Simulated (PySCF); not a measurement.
C3H6FNSi, SMILES F[SiH2]N1C=CC1. Atoms are numbered in the order given.

```xyz
12

F      1.9991    -0.1144     1.2210
Si     1.3754     0.0448    -0.2927
N     -0.3509     0.0063    -0.3580
C     -1.3560    -0.9917    -0.3179
C     -2.3937    -0.1575    -0.0336
C     -1.4169     1.0052    -0.0233
H      1.8031     1.3889    -0.7908
H      1.8736    -1.1182    -1.0915
H     -1.2013    -2.0679    -0.4935
H     -3.4749    -0.2541     0.1000
H     -1.2514     1.5021     0.9565
H     -1.5406     1.7723    -0.8173
```

The structure is a stationary point at PBE-D3(BJ)/def2-SVP. The structure was generated by enumeration, and PubChem lists no compound with its InChIKey, so it may never have been made. One conformer was computed; it need not be the lowest.

Calculation: PySCF with ωB97X/def2-TZVP.

ESP charges are fitted to the potential on shells at 1.4 to 2.0 van der Waals radii. Atomic charges (e):

```json
[
 {"atom": "F1", "ESP fit": "-0.27", "meta-Löwdin": "-0.52", "Mulliken": "-0.34", "IAO": "-0.56", "Löwdin": "-0.05"},
 {"atom": "Si2", "ESP fit": "0.50", "meta-Löwdin": "1.01", "Mulliken": "0.52", "IAO": "1.18", "Löwdin": "0.15"},
 {"atom": "N3", "ESP fit": "-0.11", "meta-Löwdin": "-0.43", "Mulliken": "-0.23", "IAO": "-0.51", "Löwdin": "0.05"},
 {"atom": "C4", "ESP fit": "-0.22", "meta-Löwdin": "-0.01", "Mulliken": "-0.03", "IAO": "-0.02", "Löwdin": "-0.18"},
 {"atom": "C5", "ESP fit": "-0.28", "meta-Löwdin": "-0.22", "Mulliken": "-0.31", "IAO": "-0.25", "Löwdin": "-0.20"},
 {"atom": "C6", "ESP fit": "-0.08", "meta-Löwdin": "-0.08", "Mulliken": "-0.07", "IAO": "-0.12", "Löwdin": "-0.22"},
 {"atom": "H7", "ESP fit": "-0.09", "meta-Löwdin": "-0.12", "Mulliken": "-0.05", "IAO": "-0.16", "Löwdin": "-0.04"},
 {"atom": "H8", "ESP fit": "-0.08", "meta-Löwdin": "-0.12", "Mulliken": "-0.05", "IAO": "-0.16", "Löwdin": "-0.04"},
 {"atom": "H9", "ESP fit": "0.22", "meta-Löwdin": "0.12", "Mulliken": "0.15", "IAO": "0.15", "Löwdin": "0.13"},
 {"atom": "H10", "ESP fit": "0.19", "meta-Löwdin": "0.13", "Mulliken": "0.15", "IAO": "0.16", "Löwdin": "0.13"},
 {"atom": "H11", "ESP fit": "0.13", "meta-Löwdin": "0.12", "Mulliken": "0.12", "IAO": "0.15", "Löwdin": "0.13"},
 {"atom": "H12", "ESP fit": "0.10", "meta-Löwdin": "0.12", "Mulliken": "0.12", "IAO": "0.15", "Löwdin": "0.13"}
]
```

Computed Mayer and Wiberg (Löwdin basis) orders of the bonds:
```tsv
bond	Mayer	Wiberg
F1–Si2	1.06	1.66
Si2–N3	1.17	1.37
N3–C4	1.05	1.33
C4–C5	1.84	1.94
N3–C6	0.92	1.14
C5–C6	1.02	1.20
Si2–H7	0.95	0.94
Si2–H8	0.95	0.94
C4–H9	0.93	0.88
C5–H10	0.96	0.89
C6–H11	0.95	0.88
C6–H12	0.95	0.88
```
